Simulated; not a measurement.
A set of 12 reactions (ligand exchange), with CCSD(T)/CBS values in kJ/mol:

```tsv
reaction	ΔE
`OB(O)c1cccs1` + H–F → `OB(O)F` + `c1ccsc1`	-104.1
`[SiH3]C1[SiH2][Te]1` + `SC1CO1` → `[SiH3]SC1CO1` + `C1[SiH2][Te]1`	-38.2
`C#C[Se][SiH3]` + `[CH3][Ga]([CH3])[OH]` → `[CH3][Ga]([CH3])[O][SiH3]` + `C#C[SeH]`	-39.6
`[OH][Y]([F])[F]` + HCl → `[F][Y]([F])[Cl]` + H₂O	-57.7
`[OH][Sc]([OH])[Cl]` + NH₃ → `[NH2][Sc]([OH])[OH]` + HCl	121.8
`[CH3][V](=[O])([OH])[OH]` + H–F → `[O]=[V]([OH])([OH])[F]` + CH₄	-164.6
`O[Si]Cl` + `CC(C)(C)O` → `CC(C)(C)O[Si]Cl` + H₂O	-4.6
`[F][In]([Cl])[SeH]` + H–F → `[F][In]([F])[Cl]` + H₂Se	77.7
`C=C(Br)N[SiH3]` + `N=[C](O)[GaH2]` → `O/[C]([GaH2])=N/[SiH3]` + `C=C(N)Br`	-11.9
`O[SiH]([SiH3])Cl` + H–F → `O[SiH](F)[SiH3]` + HCl	-37.5
`[OH][GeH2][O][SiH3]` + H–F → `[OH][GeH2][F]` + `O[SiH3]`	-11.3
`CB(C)Cl` + CH₃NH₂ → `CNB(C)Cl` + CH₄	-137.5
```

Calculated with an electronic-structure code (gas phase, PBE0-D4/def2-TZVP geometries, no zero-point term in ΔE). CBS: MP2 limit from def2 TZ/QZ plus the TZ coupled-cluster correction, frozen cores. This one scheme is used for every species. DFT in def2-TZVPP. B3LYP here is the variant with VWN-RPA as its local correlation; programs differ in this. Elements past krypton have def2 core potentials. For Br, Ga, Ge, In, Sc, Se, Te, V, Y outer-core shells are correlated without core-valence functions, which leaves a few kJ/mol of doubt a bond. Scalar relativity is left out up to krypton. Each species was taken in one conformer, which may not be the lowest.

(1) Give the mean, mean absolute and largest difference (level minus CCSD(T)/CBS, kJ/mol) for: PBE-D4, r2SCAN-D4, PBE0-D4, ωB97M-V, r2SCAN, PBE0, B3LYP, HF/def2-TZVPP, MP2/def2-TZVPP, CCSD/def2-TZVPP, CCSD(T)/def2-TZVPP, HF/def2-QZVPP, MP2/def2-QZVPP, HF/CBS(def2). (Best estimate.)

The largest T1 diagnostic in the set is 0.032, for `[O]=[V]([OH])([OH])[F]` (customary mark 0.02).

CCSD(T)/CBS is a level of theory with its own doubt, and the functionals carry their triple-zeta basis error, so these figures describe this set and don't rank the functionals.

## Answers

(1) The calculation gave: 
```json
{"level": "PBE-D4", "mean": "-2.3", "mean absolute": "7.4", "largest": "-27.1"}
{"level": "r2SCAN-D4", "mean": "-5.8", "mean absolute": "7.4", "largest": "-33.9"}
{"level": "PBE0-D4", "mean": "-1.1", "mean absolute": "4.8", "largest": "-15.6"}
{"level": "ωB97M-V", "mean": "-3.3", "mean absolute": "4.9", "largest": "-13.7"}
{"level": "r2SCAN", "mean": "-6.0", "mean absolute": "8.3", "largest": "-34.9"}
{"level": "PBE0", "mean": "-2.0", "mean absolute": "6.8", "largest": "-18.6"}
{"level": "B3LYP", "mean": "-6.3", "mean absolute": "10.2", "largest": "-28.5"}
{"level": "HF/def2-TZVPP", "mean": "-6.9", "mean absolute": "15.4", "largest": "-36.8"}
{"level": "MP2/def2-TZVPP", "mean": "-0.4", "mean absolute": "3.4", "largest": "-15.7"}
{"level": "CCSD/def2-TZVPP", "mean": "-1.6", "mean absolute": "3.6", "largest": "-9.5"}
{"level": "CCSD(T)/def2-TZVPP", "mean": "-1.7", "mean absolute": "2.8", "largest": "-7.2"}
{"level": "HF/def2-QZVPP", "mean": "-7.6", "mean absolute": "16.1", "largest": "-37.1"}
{"level": "MP2/def2-QZVPP", "mean": "0.3", "mean absolute": "3.3", "largest": "-11.7"}
{"level": "HF/CBS(def2)", "mean": "-7.6", "mean absolute": "16.2", "largest": "-37.1"}
```

Wall-clock times of runs on species here (2 to 16 atoms): PBE-D4/def2-TZVPP single point (40 runs), 0.2 to 4.9 s each on 2 to 4 threads, plus one NVIDIA H100 GPU for 3 of the runs; r2SCAN-D4/def2-TZVPP single point (40 runs), 0.45 to 18 s each on 2 to 4 threads, plus one NVIDIA H100 GPU for 3 of the runs; B97M-V/def2-TZVPP single point (34 runs), 0.45 to 21 s each on 2 to 4 threads, plus one NVIDIA H100 GPU for 2 of the runs; wB97M-V/def2-TZVPP single point (40 runs), 0.55 to 20 s each on 2 to 4 threads, plus one NVIDIA H100 GPU for 3 of the runs; PBE0-D4/def2-TZVP relaxation (40 runs), 0.65 s to 7.6 min each on 2 to 4 threads, plus one NVIDIA H100 GPU for 3 of the runs; PBE0-D4/def2-TZVP vibrational analysis (33 runs), 0.8 s to 5 min each on 2 to 4 threads, plus one NVIDIA H100 GPU for 2 of the runs. They ran on various AMD EPYC and Arm Neoverse processors (where recorded). Some hosts and some GPUs were shared, and the program was a development build.
